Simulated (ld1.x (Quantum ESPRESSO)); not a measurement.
# Ho (Z = 67): ultrasoft pseudisation with PW91, fully relativistic reference atom.

- Element: holmium
- Generator: ld1.x (Quantum ESPRESSO) 7.5
- Type: ultrasoft
- Functional: PW91
- Relativity: fully relativistic
- Frozen core: [Kr] 4d10 5s2
- Valence charge: 19
- Reference configuration: 4f11 5p6 5d0 6s1.5 6p0 (charge +0.5)
- Partial waves: 6s (bound): rcut 2.80, rcutus 3.30 bohr; 6s channel at 1.65 Ry: rcut 2.80, rcutus 3.30 bohr; 5p (bound): rcut 2.15, rcutus 2.85 bohr; 6p (bound, empty): rcut 2.15, rcutus 2.85 bohr; 5d (bound, empty): rcut 1.85, rcutus 2.05 bohr; 5d channel at 4.65 Ry: rcut 1.85, rcutus 2.05 bohr; 4f (bound): rcut 1.40, rcutus 1.50 bohr; 4f channel at -0.15 Ry: rcut 1.40, rcutus 1.50 bohr
- Local potential: all-electron potential smoothed inside 2.10 bohr (lloc = -1)
- Core correction: a·sin(br)/r model core inside 1.35 bohr
- Augmentation charge: PSQ, inside the norm-conserving radii

Open shells are filled in proportion to 2j + 1 (rel_dist='average').

(1) Does this generation succeed?

## Answers

(1) No. ld1.x (Quantum ESPRESSO) 7.5 stopped with "chargeps: negative rho": the pseudo-density turned negative during the self-consistent test, most likely because a state had been found with a wrong node count and its wave set to zero before. Before that it printed "Warning: n=1, l=0 expected 0 nodes, found 1".

Timing: the calculation behind this lasted 2.2 s of wall time on one thread (processor not recorded).
